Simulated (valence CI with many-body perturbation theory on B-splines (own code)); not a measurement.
Values are calculated unless marked as measured or tabulated.
From CI to CI+MBPT in Es85+

Method: configuration interaction combined with many-body perturbation theory (CI+MBPT): four valence electrons over a frozen Dirac-Fock core [Ne], a basis of 11 s, 11 p, 9 d, 7 f, 5 g, 2 h, 1 i functions for each j, with the one-electron correlation potential Σ1 (screened to all orders), the two-electron term Σ2, the three-electron term Σ3, Breit, model QED; selected single and double excitations, second order for the rest (own B-spline code, finite nucleus).

The last digits are not significant, and no measured levels were compared; by estimate large intervals hold to a few tenths of a per cent, small ones and those within an open d or f shell to about a per cent.

Each rung adds one term. CI alone is the Dirac-Coulomb CI over the frozen core; QED comes last and gives the full result, which names the levels. Energies are above (3s^2 3p1/2^2) J=0 on the same rung, in Ry.

Levels are named by their leading jj configuration (3d3/2^4 stands for four electrons in 3d with j = 3/2), which in mixed levels can hold well under half, so a name can repeat and another be missing. Letters in brackets count levels of one name in rising energy.

```tsv
Level	CI alone	+ Σ1	+ Σ2	+ Σ3	+ Breit	Full
(3s^2 3p1/2 3p3/2) J=1	112.10	112.14	112.16	112.16	110.88	110.91
(3s^2 3p1/2 3p3/2) J=2	113.09	113.13	113.15	113.15	111.77	111.80
(3s 3p1/2^2 3p3/2) J=2	132.71	132.72	132.73	132.74	132.28	131.39
(3s 3p1/2^2 3p3/2) J=1	135.07	135.07	135.07	135.07	134.42	133.72
(3s^2 3p1/2 3d3/2) J=2	136.00	136.01	136.01	136.00	134.58	134.32
(3s^2 3p1/2 3d3/2) J=1	141.50	141.51	141.45	141.43	140.39	139.94
(3s 3p1/2^2 3d3/2) J=1	156.93	156.91	156.89	156.89	156.51	155.34
(3s 3p1/2^2 3d3/2) J=2	157.86	157.84	157.82	157.81	157.36	156.18
(3s^2 3p1/2 3d5/2) J=2	161.30	161.33	161.31	161.30	159.51	159.32
(3s^2 3p1/2 3d5/2) J=3	161.72	161.76	161.74	161.73	159.77	159.59
(3s 3p1/2^2 3d5/2) J=3	181.98	181.98	181.95	181.94	180.98	179.86
(3s 3p1/2^2 3d5/2) J=2	183.49	183.49	183.46	183.44	182.55	181.43
(3s^2 3p3/2^2) J=2	226.02	226.09	226.14	226.13	223.57	223.62
(3s^2 3p3/2^2) J=0	228.07	228.14	228.18	228.18	225.73	225.78
(3s 3p1/2 3p3/2^2) J=2 [a]	243.43	243.47	243.52	243.53	241.82	240.98
(3s 3p1/2 3p3/2^2) J=3	245.76	245.80	245.84	245.84	243.96	243.11
(3s 3p1/2 3p3/2^2) J=0	246.30	246.34	246.39	246.39	244.64	243.92
(3s 3p1/2 3p3/2^2) J=2 [b]	247.87	247.91	247.93	247.93	245.83	245.23
(3s 3p1/2 3p3/2^2) J=1 [a]	248.14	248.18	248.20	248.20	246.24	245.58
```

(1) How does the ionisation energy move along the ladder, and which term matters most?

## Answers

(1) CI alone 13847, + Σ1 13849, + Σ2 13849, + Σ3 13849, + Breit 13817, + QED 13814 eV. The largest step is Breit, -32 eV. NIST lists 13810 ± 220 eV (theoretical).

The run behind this took 3.5 min on one thread of Arm Neoverse V1. The host was shared with other jobs.
